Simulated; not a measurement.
Relaxation of GaH3 (intended: SMILES [GaH3]; every atom displaced at random, sigma 0.40 A). Method: frozen-core MP2/def2-TZVP, restricted as run.

Input:
```yaml
crystal:
  periodic: [false, false, false]
  atoms:
    - { symbol: Ga, position_ang: [0.4282, 0.3982, 0.3156] }
    - { symbol: H, position_ang: [0.1648, -0.4916, 1.4845] }
    - { symbol: H, position_ang: [-0.2683, 1.1159, -0.6133] }
    - { symbol: H, position_ang: [-0.3247, -1.0225, -1.1867] }
basis:
  gaussian: { orbitals: def2-TZVP }
correlation:
  method: mp2
scf:
  omitted_lower_state_checks: [cluster_reference, increment]
magnetization:
  spin_polarized: false
relax:
  f_tol: 0.004
  max_steps: 150
  escape_saddle: false
```

Output:

```
[...]
these checks for a lower state are left out or cut short: cluster_reference, increment
integrals: 0.02 GiB planned
500 factors; integrals over basis functions are off by at most 2.5e-4 eV
mean field: 0.11 GiB planned
mean field evaluation 1: about -52376.4359 eV, gradient 1.4e1 eV
mean field evaluation 2: about -52376.4590 eV, gradient 1.4e1 eV
mean field evaluation 4: about -52377.3893 eV, gradient 2.8e0 eV
mean field evaluation 8: about -52377.4021 eV, gradient 9.4e-2 eV
mean field -52377.40244398 eV, -1924.8340371378 hartree, gradient 1.1e-6 eV, S^2 0.000000; 0 other end points of the search recorded, 0 dependent functions left out
9 core orbitals not correlated
reference -52377.40244398 eV, -1924.8340371378 hartree; 8, 8 occupied and 49, 49 virtual orbitals, 500 factors
densities: 0.08 GiB planned
second order -6.50715175 eV of doubles, -0.00000000 eV of singles
the calculation of the forces begins
mean field evaluation 16: about -52377.4024 eV, gradient 1.1e-6 eV
relax step   1: F+E_penalty+E_count = -52383.90959573 eV  Δ(F+E_penalty+E_count) = +0.000e0 eV  max|allowed force component| = 4.396e0 eV/Å  Δτ_max = 0.0000 Å  (54 SCF iters, accepted)
these checks for a lower state are left out or cut short: starts, cluster_reference, orbital_swaps, neighbouring_geometries, increment
integrals: 0.02 GiB planned
500 factors; integrals over basis functions are off by at most 2.9e-4 eV
mean field: 0.11 GiB planned
mean field -52379.07920175 eV, -1924.8956568494 hartree, gradient 2.3e-6 eV, S^2 0.000000; 0 other end points of the search recorded, 0 dependent functions left out
9 core orbitals not correlated
reference -52379.07920175 eV, -1924.8956568494 hartree; 8, 8 occupied and 49, 49 virtual orbitals, 500 factors
densities: 0.08 GiB planned
second order -6.43383925 eV of doubles, -0.00000000 eV of singles
the calculation of the forces begins
relax step   2: F+E_penalty+E_count = -52385.51304100 eV  Δ(F+E_penalty+E_count) = -1.603e0 eV  max|allowed force component| = 3.465e0 eV/Å  Δτ_max = 0.1971 Å  (45 SCF iters, accepted)
these checks for a lower state are left out or cut short: starts, cluster_reference, orbital_swaps, neighbouring_geometries, increment
integrals: 0.02 GiB planned
500 factors; integrals over basis functions are off by at most 5.3e-4 eV
mean field: 0.11 GiB planned
mean field evaluation 32: about -52380.2363 eV, gradient 9.9e-4 eV
mean field -52380.23629922 eV, -1924.9381793971 hartree, gradient 3.9e-6 eV, S^2 0.000000; 0 other end points of the search recorded, 0 dependent functions left out
9 core orbitals not correlated
reference -52380.23629922 eV, -1924.9381793971 hartree; 8, 8 occupied and 49, 49 virtual orbitals, 500 factors
densities: 0.08 GiB planned
second order -6.38080273 eV of doubles, -0.00000000 eV of singles
the calculation of the forces begins
relax step   3: F+E_penalty+E_count = -52386.61710195 eV  Δ(F+E_penalty+E_count) = -1.104e0 eV  max|allowed force component| = 2.028e0 eV/Å  Δτ_max = 0.1948 Å  (38 SCF iters, accepted)
these checks for a lower state are left out or cut short: starts, cluster_reference, orbital_swaps, neighbouring_geometries, increment
integrals: 0.02 GiB planned
500 factors; integrals over basis functions are off by at most 7.9e-4 eV
mean field: 0.11 GiB planned
mean field -52380.78005828 eV, -1924.9581621739 hartree, gradient 3.9e-6 eV, S^2 0.000000; 0 other end points of the search recorded, 0 dependent functions left out
9 core orbitals not correlated
reference -52380.78005828 eV, -1924.9581621739 hartree; 8, 8 occupied and 49, 49 virtual orbitals, 500 factors
densities: 0.08 GiB planned
second order -6.34607889 eV of doubles, -0.00000000 eV of singles
the calculation of the forces begins
relax step   4: F+E_penalty+E_count = -52387.12613718 eV  Δ(F+E_penalty+E_count) = -5.090e-1 eV  max|allowed force component| = 6.687e-1 eV/Å  Δτ_max = 0.1945 Å  (37 SCF iters, accepted)
these checks for a lower state are left out or cut short: starts, cluster_reference, orbital_swaps, neighbouring_geometries, increment
integrals: 0.02 GiB planned
500 factors; integrals over basis functions are off by at most 8.9e-4 eV
mean field: 0.11 GiB planned
mean field -52380.90868809 eV, -1924.9628892321 hartree, gradient 2.3e-6 eV, S^2 0.000000; 0 other end points of the search recorded, 0 dependent functions left out
9 core orbitals not correlated
reference -52380.90868809 eV, -1924.9628892321 hartree; 8, 8 occupied and 49, 49 virtual orbitals, 500 factors
densities: 0.08 GiB planned
second order -6.35839945 eV of doubles, -0.00000000 eV of singles
the calculation of the forces begins
relax step   5: F+E_penalty+E_count = -52387.26708754 eV  Δ(F+E_penalty+E_count) = -1.410e-1 eV  max|allowed force component| = 6.693e-2 eV/Å  Δτ_max = 0.1640 Å  (37 SCF iters, accepted)
these checks for a lower state are left out or cut short: starts, cluster_reference, orbital_swaps, neighbouring_geometries, increment
integrals: 0.02 GiB planned
500 factors; integrals over basis functions are off by at most 8.9e-4 eV
mean field: 0.11 GiB planned
mean field -52380.90870165 eV, -1924.9628897304 hartree, gradient 3.0e-6 eV, S^2 0.000000; 0 other end points of the search recorded, 0 dependent functions left out
9 core orbitals not correlated
reference -52380.90870165 eV, -1924.9628897304 hartree; 8, 8 occupied and 49, 49 virtual orbitals, 500 factors
densities: 0.08 GiB planned
second order -6.35878357 eV of doubles, -0.00000000 eV of singles
the calculation of the forces begins
relax step   6: F+E_penalty+E_count = -52387.26748521 eV  Δ(F+E_penalty+E_count) = -3.977e-4 eV  max|allowed force component| = 1.512e-3 eV/Å  Δτ_max = 0.0080 Å  (30 SCF iters, accepted)
these checks for a lower state are left out or cut short: cluster_reference, increment
integrals: 0.02 GiB planned
500 factors; integrals over basis functions are off by at most 8.9e-4 eV
mean field: 0.11 GiB planned
mean field evaluation 64: about -52380.9087 eV, gradient 3.0e-6 eV
mean field -52380.90870165 eV, -1924.9628897304 hartree, gradient 3.0e-6 eV, S^2 0.000000; 1 other end points of the search recorded, 0 dependent functions left out
9 core orbitals not correlated
reference -52380.90870165 eV, -1924.9628897304 hartree; 8, 8 occupied and 49, 49 virtual orbitals, 500 factors
densities: 0.08 GiB planned
second order -6.35878357 eV of doubles, -0.00000000 eV of singles
the calculation of the forces begins
Total energy: -52387.26748521 eV, -1925.1965707164 hartree
Atom 0 at    -0.000140    -0.000097    -0.000037 Å, force     0.001280     0.001003     0.001512 eV/Å
Atom 1 at     0.288219    -0.340273     1.491202 Å, force    -0.000492    -0.000377    -0.000874 eV/Å
Atom 2 at    -0.152373     1.483919    -0.443909 Å, force    -0.000414    -0.000150    -0.000389 eV/Å
Atom 3 at    -0.135706    -1.143549    -1.047156 Å, force    -0.000374    -0.000476    -0.000249 eV/Å
Dipole moment:    -0.000150    -0.000121    -0.000090 e Å
Checks for a lower state left out: cluster_reference, increment
```

Vibrations at the relaxed geometry, end of the output:

```
9 core orbitals not correlated
reference -52380.90920603 eV, -1924.9629082660 hartree; 8, 8 occupied and 49, 49 virtual orbitals, 502 factors
densities: 0.08 GiB planned
second order -6.35825742 eV of doubles, -0.00000000 eV of singles
the calculation of the forces begins
Total energy: -52387.26748702 eV, -1925.1965707826 hartree
Atom 0 at    -0.000140    -0.000097    -0.000037 Å, force     0.001278     0.001007     0.001501 eV/Å
Atom 1 at     0.288219    -0.340273     1.491202 Å, force    -0.000491    -0.000378    -0.000868 eV/Å
Atom 2 at    -0.152373     1.483919    -0.443909 Å, force    -0.000414    -0.000156    -0.000387 eV/Å
Atom 3 at    -0.135706    -1.143549    -1.047156 Å, force    -0.000373    -0.000473    -0.000246 eV/Å
Dipole moment:    -0.000150    -0.000121    -0.000090 e Å
Vibrations: 745.94 791.54 791.70 2044.94 2045.23 2048.87 cm⁻¹, zero-point energy 0.524963 eV
Checks for a lower state left out: cluster_reference, increment
```

Outcome: the intended bonds are there; minimum. Bonds are judged by distance (1.2 times the sum of covalent radii, 1.32 for bridging hydrogen, 1.5 where pieces are held stiffly; atoms across a flat four-ring of two O, N, S or halogen bridges, and doubly bridged s-block atoms, are not joined).
